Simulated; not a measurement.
Hs3+, 105 electrons, occupied as [Rn] 5f14 6d4 7s1.

All-electron calculation, Dirac Kohn-Sham, PBE, spin-unpolarised, spherical densities, point nucleus; open shells fill j = l - 1/2 first. Program: a radial shooting solver on a logarithmic mesh with Libxc functionals.

Energy parts (Ry):
total: -85925.9581
kinetic: 120024.6954
electron-nucleus: -235390.5294
Hartree: 30747.3231
exchange-correlation: -1307.4472

Orbitals (lengths in bohr, moments of r in powers of bohr; r(max) is where P^2 peaks):
| orbital | occ. | eigenvalue (Ry) | <1/r> | r(max) | <r^4> |
|---|---|---|---|---|---|
| 1s1/2 | 2 | -12827.53 | 173.9 | 0.005743 | 7.715e-08 |
| 2s1/2 | 2 | -2562.326 | 45.85 | 0.03694 | 9.520e-06 |
| 2p1/2 | 2 | -2479.324 | 45.50 | 0.02477 | 5.138e-06 |
| 2p3/2 | 4 | -1827.609 | 27.52 | 0.03612 | 0.00001386 |
| 3s1/2 | 2 | -680.2242 | 16.13 | 0.1060 | 0.0003421 |
| 3p1/2 | 2 | -643.3376 | 15.95 | 0.09702 | 0.0002817 |
| 3p3/2 | 4 | -486.9982 | 11.16 | 0.1191 | 0.0005764 |
| 3d3/2 | 4 | -434.1010 | 11.06 | 0.09032 | 0.0003497 |
| 3d5/2 | 6 | -406.3118 | 10.30 | 0.09581 | 0.0004210 |
| 4s1/2 | 2 | -191.3878 | 6.859 | 0.2348 | 0.006498 |
| 4p1/2 | 2 | -174.1981 | 6.716 | 0.2298 | 0.006379 |
| 4p3/2 | 4 | -130.3238 | 5.085 | 0.2706 | 0.01186 |
| 4d3/2 | 4 | -104.8936 | 4.917 | 0.2567 | 0.01141 |
| 4d5/2 | 6 | -97.57608 | 4.647 | 0.2674 | 0.01330 |
| 4f5/2 | 6 | -64.12568 | 4.427 | 0.2199 | 0.01129 |
| 4f7/2 | 8 | -62.00736 | 4.326 | 0.2244 | 0.01213 |
| 5s1/2 | 2 | -49.11732 | 3.144 | 0.4707 | 0.09787 |
| 5p1/2 | 2 | -41.74681 | 3.019 | 0.4777 | 0.1097 |
| 5p3/2 | 4 | -29.59255 | 2.387 | 0.5558 | 0.2051 |
| 5d3/2 | 4 | -19.23311 | 2.177 | 0.5786 | 0.2854 |
| 5d5/2 | 6 | -17.48840 | 2.065 | 0.6014 | 0.3377 |
| 5f5/2 | 6 | -5.54738 | 1.650 | 0.6645 | 0.9538 |
| 5f7/2 | 8 | -5.21720 | 1.605 | 0.6782 | 1.065 |
| 6s1/2 | 2 | -9.95205 | 1.357 | 0.9528 | 1.926 |
| 6p1/2 | 2 | -7.49717 | 1.234 | 1.013 | 2.741 |
| 6p3/2 | 4 | -5.22014 | 0.9672 | 1.214 | 6.025 |
| 6d3/2 | 4 | -2.56150 | 0.7233 | 1.496 | 19.90 |
| 6d5/2 | 0 | -2.38093 | 0.6806 | 1.578 | 24.70 |
| 7s1/2 | 1 | -2.43551 | 0.5380 | 2.174 | 56.81 |

The highest occupied level is 7s1/2 at -33.137 eV. Summed over all electrons, <r^2> = 54.62 bohr^2, which gives a Langevin (diamagnetic) susceptibility term of -43.3 x 10^-6 cm^3/mol.

Timing: the run behind this took 0.22 s on one thread (processor not recorded).
